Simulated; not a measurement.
Species: Am IV. Configuration: [Rn] 5f4.5 6d0.5 7s1 (fractional occupations, a model configuration).

Calculated with a radial shooting solver on a logarithmic mesh with Libxc functionals: Dirac Kohn-Sham, BLYP, spin-unpolarised, spherical densities, point nucleus; open shells fill j = l - 1/2 first.

Energy parts (hartree):
total: -30520.4603
kinetic: 38183.1367
electron-nucleus: -79398.0092
Hartree: 11202.9290
exchange-correlation: -508.5168

Orbitals (lengths in bohr, moments of r in powers of bohr):
orbital  occ.  eigenvalue (hartree)      <r^2>
1s1/2       2             -4607.764  0.0002382
2s1/2       2             -872.1948   0.003492
2p1/2       2             -841.6310   0.002391
2p3/2       4             -676.2605   0.003553
3s1/2       2             -223.4278    0.02262
3p1/2       2             -209.5939    0.02027
3p3/2       4             -171.1645    0.02635
3d3/2       4             -149.6547    0.01969
3d5/2       6             -142.0100    0.02130
4s1/2       2             -58.98269     0.1042
4p1/2       2             -52.70347     0.1036
4p3/2       4             -42.51919     0.1304
4d3/2       4             -32.64407     0.1287
4d5/2       6             -30.79344     0.1370
4f5/2       6             -17.79638     0.1282
4f7/2       8             -17.30071     0.1322
5s1/2       2             -14.31291     0.4378
5p1/2       2             -11.81608     0.4721
5p3/2       4              -9.29956     0.5936
5d3/2       4              -5.65561     0.7337
5d5/2       6              -5.27787     0.7837
5f5/2     4.5              -1.37935      1.631
5f7/2       0              -1.32788      1.707
6s1/2       2              -3.08890      2.026
6p1/2       2              -2.32660      2.468
6p3/2       4              -1.87349      3.216
6d3/2     0.5              -0.99044      5.779
6d5/2       0              -0.94896      6.213
7s1/2       1              -0.92853      10.13

The highest occupied level is 7s1/2 at -25.267 eV. The configuration is held as typed, so some empty levels lie below it. The density falls to 0.001 e/bohr^3 at r = 4.13 bohr. Summed over all electrons, <r^2> = 58.57 bohr^2, which gives a Langevin (diamagnetic) susceptibility term of -46.4 x 10^-6 cm^3/mol.

Timing: the run behind this took 0.31 s (wall time) on one thread (processor not recorded).
